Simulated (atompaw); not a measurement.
# How hard is this Ra (Z = 88) PAW (atompaw) potential?

```json
{
 "Element": "radium",
 "Generator": "atompaw 4.2.0.5",
 "Type": "PAW",
 "Functional": "PBEsol",
 "Relativity": "scalar-relativistic",
 "Frozen core": "[Xe] 4f14 5d10",
 "Valence charge": "10",
 "Reference configuration": "6s2 6p6 6d0 7s1 7p0 (charge +1)",
 "Partial waves": "6s (bound): rc 2.55 bohr; 7s (bound): rc 2.60 bohr; 6p (bound): rc 3.00 bohr; 7p (bound, empty): rc 3.00 bohr; 6d (bound, empty): rc 3.00 bohr; 6d channel at 2.35 Ry: rc 3.00 bohr",
 "Local potential": "bessel scheme, radius 2.00 bohr",
 "Core correction": "smooth core density matched at 2.40 bohr",
 "Augmentation charge": "gaussian compensation charge, radius 2.15 bohr; PAW radius 3.00 bohr; waves and projectors: custom rrkj gramschmidtortho"
}
```

The pseudo-atom Hamiltonian at the reference potential is diagonalised in spherical Bessel functions j_l(qr) that vanish at 20 bohr, with q² up to the cutoff. All-electron valence levels (Ry): 6s -2.9934, 7s -0.5669, 6p -1.6345, 7p -0.3392, 6d -0.4509.

**Question.** How do the lowest levels (Ry) of each channel move with the cutoff, and are there ghosts?

**Answer.**

```csv
cutoff (Ry),s #1,s #2,s #3,p #1,p #2,p #3,d #1,f #1,Σ f·Δε (mRy)
8,-2.9926,-0.5634,-0.1848,-1.6334,-0.3324,-0.1128,-0.4492,-0.0952,11.9
10,-2.9932,-0.5656,-0.1859,-1.6343,-0.3360,-0.1143,-0.4506,-0.0956,3.1
12,-2.9932,-0.5665,-0.1866,-1.6343,-0.3383,-0.1153,-0.4508,-0.0957,2.0
15,-2.9933,-0.5668,-0.1869,-1.6344,-0.3391,-0.1156,-0.4508,-0.0958,0.6
18,-2.9934,-0.5669,-0.1870,-1.6345,-0.3391,-0.1156,-0.4509,-0.0958,0.2
21,-2.9934,-0.5669,-0.1870,-1.6345,-0.3391,-0.1156,-0.4509,-0.0958,0.2
400,-2.9934,-0.5669,-0.1871,-1.6345,-0.3392,-0.1157,-0.4509,-0.0958,0.0
```

Result: no extra level below or beside the all-electron valence levels (s, p, d, f tested); 10 mRy is reached at 10 Ry and 1 mRy at 15 Ry.

Timing: the atompaw run behind this took 13 s of wall time on one thread (processor not recorded).
